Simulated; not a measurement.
Reactions of `COCN`.

Calculated with an electronic-structure code (gas phase, PBE0-D4/def2-TZVP geometries, no zero-point term in ΔE). CCSD(T)/CBS is the MP2 limit (def2-TZVPP, def2-QZVPP) plus CCSD(T) − MP2 in def2-TZVPP, frozen cores. Small cases extrapolate CCSD(T) itself. No spin–orbit coupling; open shells (•) take unrestricted orbitals. Spin–orbit coupling would lower the free atoms: a little for C, O. For Ge outer-core shells are correlated without core-valence functions, so the limit isn't a true one: a few kJ/mol of doubt a bond, and 10 to 20 or more in all where bonds break to atoms. Scalar relativity is left out up to krypton. One conformer a species, not always the lowest.

Problem. Order these by ΔE at CCSD(T)/CBS, lowest first. (Best estimate.)
A. `COCN` → `[CH2]` (triplet) + `CON`
B. `COCN` + `[SH][GeH3]` → `NC[S][GeH3]` + CH₃OH
C. `COCN` → `[CH2]N`• + `C[O]`•
D. `COCN` → 2 C• + 7 H• + N• + O•
E. `COCN` + `O=CO` → `COCOC=O` + NH₃

Solution. B (-5.7 kJ/mol), E (+5.3 kJ/mol), C (+378.2 kJ/mol), A (+570.1 kJ/mol), D (+4060.2 kJ/mol).

Largest T1 diagnostic: 0.019, for `C[O]`•.

Extrapolated directly: `COCN` → `[CH2]` (triplet) + `CON`; `COCN` → 2 C• + 7 H• + N• + O•.

Wall-clock times of runs on species here (3 to 12 atoms): PBE0-D4/def2-TZVPP single point (11 runs), 0.46 to 3.7 s each; PBE0-D4/def2-TZVP vibrational analysis (10 runs), 1.9 s to 3.2 min each. They ran on 2 to 4 threads of various AMD EPYC and Intel Xeon processors (where recorded). Some hosts were shared, so the times are rough. The program was a development build.
